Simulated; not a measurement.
Cf3.25+, 94.75 electrons, occupied as [Xe] 4f14 5d10 5f(up 5, down 5) 6p6 6s(up 0.75, down 0) (fractional occupations, a model configuration).

All-electron calculation, scalar-relativistic Kohn-Sham, r2SCAN, spin-polarised, spherical densities, finite nucleus; meta-GGA in the generalised Kohn-Sham scheme; Fermi nuclear charge, rms radius 5.84 fm (estimated from 0.836 A^(1/3) + 0.57 fm). Program: a radial shooting solver on a logarithmic mesh with Libxc functionals.

Energy parts (hartree):
total: -32912.4931
kinetic: 39787.0304
electron-nucleus: -84200.8226
Hartree: 12030.3131
exchange-correlation: -529.0140

Orbitals (lengths in bohr, moments of r in powers of bohr):
1s up: occ. 1; eigenvalue (hartree) -4985.630; <r^2> 0.0002180
1s down: occ. 1; eigenvalue (hartree) -4985.628; <r^2> 0.0002180
2s up: occ. 1; eigenvalue (hartree) -957.9159; <r^2> 0.003226
2s down: occ. 1; eigenvalue (hartree) -957.9147; <r^2> 0.003226
2p up: occ. 3; eigenvalue (hartree) -777.2102; <r^2> 0.002992
2p down: occ. 3; eigenvalue (hartree) -777.2088; <r^2> 0.002992
3s up: occ. 1; eigenvalue (hartree) -248.1541; <r^2> 0.02067
3s down: occ. 1; eigenvalue (hartree) -248.1526; <r^2> 0.02067
3p up: occ. 3; eigenvalue (hartree) -198.5735; <r^2> 0.02277
3p down: occ. 3; eigenvalue (hartree) -198.5721; <r^2> 0.02277
3d up: occ. 5; eigenvalue (hartree) -159.5269; <r^2> 0.01910
3d down: occ. 5; eigenvalue (hartree) -159.5253; <r^2> 0.01910
4s up: occ. 1; eigenvalue (hartree) -66.69332; <r^2> 0.09407
4s down: occ. 1; eigenvalue (hartree) -66.68968; <r^2> 0.09407
4p up: occ. 3; eigenvalue (hartree) -50.49282; <r^2> 0.1116
4p down: occ. 3; eigenvalue (hartree) -50.48889; <r^2> 0.1116
4d up: occ. 5; eigenvalue (hartree) -35.54544; <r^2> 0.1210
4d down: occ. 5; eigenvalue (hartree) -35.54105; <r^2> 0.1210
4f up: occ. 7; eigenvalue (hartree) -20.26044; <r^2> 0.1159
4f down: occ. 7; eigenvalue (hartree) -20.25635; <r^2> 0.1159
5s up: occ. 1; eigenvalue (hartree) -16.13814; <r^2> 0.3909
5s down: occ. 1; eigenvalue (hartree) -16.13138; <r^2> 0.3908
5p up: occ. 3; eigenvalue (hartree) -11.01149; <r^2> 0.5011
5p down: occ. 3; eigenvalue (hartree) -11.00521; <r^2> 0.5004
5d up: occ. 5; eigenvalue (hartree) -5.94364; <r^2> 0.6799
5d down: occ. 5; eigenvalue (hartree) -5.93263; <r^2> 0.6773
6s up: occ. 0.75; eigenvalue (hartree) -3.29333; <r^2> 1.863
6s down: occ. 0; eigenvalue (hartree) -3.24898; <r^2> 1.872
6p up: occ. 3; eigenvalue (hartree) -2.05201; <r^2> 2.806
6p down: occ. 3; eigenvalue (hartree) -2.02095; <r^2> 2.844
5f up: occ. 5; eigenvalue (hartree) -1.32849; <r^2> 1.517
5f down: occ. 5; eigenvalue (hartree) -1.30904; <r^2> 1.521

The highest occupied level is 5f down at -35.621 eV. The configuration is held as typed, so some empty levels lie below it. Summed over all electrons, <r^2> = 48.19 bohr^2, which gives a Langevin (diamagnetic) susceptibility term of -38.2 x 10^-6 cm^3/mol. The density falls to 0.001 e/bohr^3 at r = 3.34 bohr. The electron density at the nucleus is 1.148e+07 e/bohr^3 (large components only).

Run time: the run behind this took 0.3 s of wall time on one thread (processor not recorded).
